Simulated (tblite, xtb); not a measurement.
Al$_{2}$Br$_{2}$Cl$_{4}$, singlet, at a GFN2-xTB geometry (such geometries of metal compounds can be far from the true shape). Base run: GFN1-xTB in xtb 6.7.1.

Geometry (Å):
```xyz
8

Al     1.7172     0.0033    -0.1155
Al    -1.6884    -0.0036     0.1250
Br    -0.0229     1.7814    -0.4575
Cl     2.0890     0.0000     1.8708
Cl     2.8162     0.0111    -1.8046
Br    -0.0136    -1.7837    -0.4502
Cl    -1.7775     0.0098     2.1438
Cl    -3.0136    -0.0185    -1.3933
```
All else is at xtb's defaults.
Base energy -27.82860 Eh.

Programs used: tblite, xtb; a row that names a program was run with it.

The base run was repeated with changes; each row names its change, and settings that it needs were set with it.

| change | ΔE vs base (mEh) | HOMO-LUMO gap (eV) | dipole (D) | SCF cycles |
|---|---|---|---|---|
| base | 0.000 | 4.81 | 0.17 | 9 |
| etemp = 5000 | -0.620 | 4.81 | 0.16 | 9 |
| etemp = 10000 | ___ | ___ | ___ | 10 |
| alpb = thf | ___ | ___ | ___ | 8 |
| program = tblite; method = gfn1; option = (--efield, 0,0,0.1) | -0.595 | - | - | - |
| etemp = 3000 | -0.007 | 4.81 | 0.17 | 9 |
| acc = 1000 | 0.000 | 4.81 | 0.17 | 6 |
| program = tblite; method = gfn1; option = (--etemp, 2000) | -0.006 | - | - | - |
| acc = 0.0001 | 0.000 | 4.81 | 0.17 | 14 |

### Question
Some entries are withheld; supply them.

### Answer

- etemp = 10000, ΔE vs base (mEh): -27.076
- etemp = 10000, HOMO-LUMO gap (eV): 4.88
- etemp = 10000, dipole (D): 0.20
- alpb = thf, ΔE vs base (mEh): -15.759
- alpb = thf, HOMO-LUMO gap (eV): 4.80
- alpb = thf, dipole (D): 0.13

ALPB and GBSA are two models with their own fitted parameters for each solvent, which aren't always the measured dielectric constant.
